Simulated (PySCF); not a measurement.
Intended: Cl$_{2}$Mg, charge -1, doublet, at a GFN2-xTB geometry (such geometries of metal compounds can be far from the true shape) (a state made from the parent by changing its charge; the spin is typed, not shown lowest), WB97X/6-31G** in PySCF.

Here is a job for PySCF.
```python
from pyscf import gto, scf, dft

mol = gto.Mole()
mol.atom = '''
    Mg    0.00000000    0.00000000    0.00000000
    Cl    0.00000000    0.00000000    2.32022441
    Cl   -0.00000000   -0.00000000   -2.32022441
'''
mol.basis = '6-31g**x'
mol.charge = -1
mol.spin = 1
mol.verbose = 5
mol.build()

mf = dft.UKS(mol)
mf.xc = 'wb97x'
mf.kernel()
```

The log (banner, timings and long lists left out):

```
Traceback (most recent call last):
  File "input.py", line 13, in <module>
  File "site-packages/pyscf/gto/mole.py", line 2563, in build
  File "site-packages/pyscf/gto/mole.py", line 458, in format_basis
  File "site-packages/pyscf/gto/mole.py", line 493, in converter
  File "site-packages/pyscf/gto/mole.py", line 486, in load
  File "site-packages/pyscf/gto/basis/__init__.py", line 678, in load
  File "site-packages/pyscf/gto/basis/__init__.py", line 505, in _parse_pople_basis
KeyError: '631g**x'
```

Task: Why isn't this the intended calculation, and what should change?

Result: The basis name is misspelt as 6-31g**x. The program stops before any SCF cycle: `KeyError: '631g**x'`. Mend: type 6-31G**.
```diff
 '''
-mol.basis = '6-31g**x'
+mol.basis = '6-31g**'
 mol.charge = -1
```
The mended run converges to -1120.57630 Eh.
